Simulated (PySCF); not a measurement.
All of these have the formula C3H6Se. The calculation used PySCF 2.14.0, density-fitted response routines, TDDFT B3LYP/def2-SVPD, vertical, gas phase, core orbitals frozen in the response. Geometries: PBE0-D3(BJ)/def2-SVP; one conformer of each isolated species. Triplets are in the Tamm–Dancoff approximation. Relativistic effects are left out although some hold elements past zinc.

A. `C=C[Se]C`
B. `CC(C)=[Se]`
C. `C1C[Se]C1`

Lowest singlet levels (six at most, fewer where fewer were computed) with oscillator strengths:

1. 2.14 eV (f 0.000); 5.08 eV (f 0.250); 5.11 eV (f 0.060); 5.63 eV (f 0.011); 5.77 eV (f 0.000); 6.35 eV (f 0.047); T1 1.73 eV
2. 3.76 eV (f 0.000); 5.18 eV (f 0.020); 5.39 eV (f 0.029); 5.85 eV (f 0.040); 6.15 eV (f 0.039); 6.40 eV (f 0.000); T1 3.32 eV
3. 4.60 eV (f 0.000); 5.29 eV (f 0.216); 5.43 eV (f 0.021); 5.61 eV (f 0.002); 6.22 eV (f 0.010); 6.46 eV (f 0.018); T1 3.78 eV

**Question.** Match each spectrum to its molecule.

**Answer.** 1 = B, 2 = C, 3 = A.
- A: S1 at 4.60 eV, HOMO→LUMO (96%); Löwdin shares by element: HOMO selenium 55%, carbon 39%; LUMO selenium 58%, carbon 20% or more, hydrogen 5% or more (atoms not listed hold the other 17%); HOMO -5.87 and LUMO -0.21 eV.
- B: S1 at 2.14 eV, HOMO→LUMO (100%); Löwdin shares by element: HOMO selenium 79%, carbon 11% or more; LUMO carbon 49%, selenium 41%; HOMO -5.80 and LUMO -2.41 eV; point group C2v, 2 of its 6 listed states under f = 0.0005.
- C: S1 at 3.76 eV, HOMO→LUMO (99%); Löwdin shares by element: HOMO selenium 74%, carbon 18% or more; LUMO selenium 60%, carbon 27% or more; HOMO -5.85 and LUMO -0.83 eV; point group Cs, 2 of its 6 listed states under f = 0.0005.

Timing: 3 timed runs behind this (TDDFT B3LYP/def2-SVPD; inputs of 10 atoms) needed 25 to 41 s of wall time each, on one thread of Arm Neoverse V2 (where recorded). Some hosts were shared with other jobs.
